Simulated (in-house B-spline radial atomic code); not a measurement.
Fr. Computed with a B-spline radial atomic code. Model: non-relativistic spherical atom: semilocal Troullier-Martins pseudo-atom, one channel per l, against all electrons, high spin, G0W0 and RPA with empty states to l = 8, local potential for every l without a channel, a model core (radius 0 = none) keeps its share of the functional.

The core holds an angular momentum without a channel of its own, so the local potential lets valence electrons into it.

Without relativity these are model numbers for so heavy an element.

What the tables leave out is listed at the end.

The pseudopotential gives back the lowest level of each angular momentum of its own functional in the configuration it was made in; a second state of the same l is only approximately right. Exact exchange, RPA and GW see the smooth pseudo-orbitals and miss the exchange with the core, for which the functional's share stands in. The column with an uncorrelated core keeps all orbitals and exact exchange, and so separates missing core correlation from pseudisation. Only the three outermost levels and the lowest empty one were computed. RPA here is direct RPA, with no exchange kernel, and its energies carry an (l + 1/2)⁻⁴ tail. A hybrid on a potential with a model core restores only its own semilocal share of the core's exchange.

Command:
```bash
python run_psgw.py task.json out
```
Settings (lengths in bohr, energies in hartree):
```
Z                      87
electrons              87
configuration          [Rn] 7s1
generated_in           [Rn] 7s1
functional             pbe,pbe
core_shells            14
radius_factor          0.8
core_correction        True
ion_configuration      [Xe] 4f14 5d10 6s2 6p6
```

Run time, properties included: 98 s on 1 thread of Arm Neoverse N1, on a shared host.

Given: made with PBE; model core radius 1.611 bohr; local radius 1.871 bohr; mean-field start PBE0.

Valence shells of the generating configuration: 6p, 7s.

Channel: s 3.4, p 1.601, d 2.595 (radii in bohr).

Computed: largest level miss in the spin-unpolarised generating configuration 0 eV; valence RPA correlation energy pseudo -0.32152 hartree; pseudo-atom RPA polarisability 226.29 bohr³; ionisation by mean-field all-electron 3.5995 eV; ionisation by mean-field pseudo minus all 0.08 eV; ionisation by RPA all-electron 3.8962 eV; ionisation by RPA pseudo minus all 0.193 eV.

```
          level  occupied  mean-field all-electron (eV)  mean-field pseudo minus all (eV)  G0W0 all-electron (eV)  G0W0 uncorrelated core minus all (eV)  G0W0 pseudo minus all (eV)  exchange self-energy all-electron (eV)  exchange self-energy pseudo (eV)
          7s up         1                       -2.4733                            -0.074                 -3.8426                                  0.053                      -0.156                                 -4.8108                           -4.6322
7s down (empty)         0                       -1.0004                            -0.063                -0.47448                                  0.055                      -0.101                                -0.87719                          -0.61934
```

(1) What is the valence RPA correlation energy all-electron orbitals?

(2) What is the all-electron RPA polarisability, core included?

## Answers

(1) -0.23347 hartree.

(2) 243 bohr³.

Among the listed levels the largest G0W0 shift of the pseudo-atom is -0.16 eV, for 7s up on the PBE0 start, while leaving the core uncorrelated moves that level by +0.05 eV. So pseudisation and the lost core exchange, not the missing core correlation, make the error. Not in the tables (levels of low weight, unsolved or above zero; the highest and the empty levels are kept at any weight): on PBE, a start not tabulated, the G0W0 levels 7s up (pseudo minus all -0.07 eV, weights 0.50 and 0.58), 6p down (pseudo minus all +0.89 eV, weights 0.04 and 0.13), 6p up (pseudo minus all +1.65 eV, weights 0.02 and 0.12), 7s down (pseudo minus all -0.18 eV, weights 0.68 and 0.66); on PBE0 the G0W0 levels 6p down (pseudo minus all +1.39 eV, weights 0.55 and 0.05), 6p up (pseudo minus all +0.81 eV, weights 0.54 and 0.41); no Hartree-Fock pseudo-atom is run with a model core.
